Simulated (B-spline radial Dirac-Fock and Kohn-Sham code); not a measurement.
# Bk⁸⁵⁺: scattering cross sections and density moments

System: the Bk⁸⁵⁺ ion, configuration [Ne] 3s2.

Input of the calculation (task.json; shells as n, l, electrons):

```json
{"items": [{
  "Z": 97,
  "q": 85,
  "cfg": [[1, 0, 2], [2, 0, 2], [2, 1, 6], [3, 0, 2]],
  "A": 247,
  "rrms": 5.8153,
  "do": ["scatter"],
  "s": [0.0, 0.06, 0.07, 0.09, 0.11, 0.13, 0.16, 0.19, 0.23, 0.28, 0.34, 0.41, 0.49, 0.6, 0.72, 0.87, 1.06, 1.28, 1.55, 1.87, 2.27, 2.74, 3.32],
  "pz": [0, 0.1, 0.14, 0.18, 0.25, 0.34, 0.46, 0.63, 0.85, 1.2, 1.6, 2.1, 2.9, 3.9, 5.3, 7.2, 9.8, 13.0, 18.0, 25.0, 33.0],
  "hv_scatter": [1000, 5000, 10000, 30000, 50000, 100000, 200000, 1000000]
}]}
```

Launch: `python xray_run.py task.json out`

The computed values come from a B-spline atomic structure program: Dirac-Fock densities.

```
Sum of ⟨r⟩                          : 0.6703 bohr
Sum of ⟨r²⟩                         : 0.06099 bohr²
Sum of ⟨1/r⟩                        : 535.76 per bohr
Langevin diamagnetic susceptibility : -0.0483 × 10⁻⁶ cm³/mol
Lamb shielding (α²/3)Σ⟨1/r⟩         : 9510 ppm
```

Coherent scattering is the Thomson cross section weighted by f₀², without anomalous dispersion; incoherent scattering is Klein-Nishina weighted by S. The Lamb formula is the non-relativistic shielding expression. Electron correlation is left out. A dash stands where the photon energy is too low for the impulse approximation behind that column.

```tsv
hν (keV)	coherent (b)	incoherent (b)	incoherent per electron (b)
1	95.77	–	–
5	95.22	–	–
10	93.52	–	–
30	78.99	–	–
50	61.46	–	–
100	32.90	2.532	0.211
200	12.61	3.174	0.265
1000	0.8161	2.363	0.197
```

Incoherent scattering overtakes coherent scattering between 200 and 1000 keV.
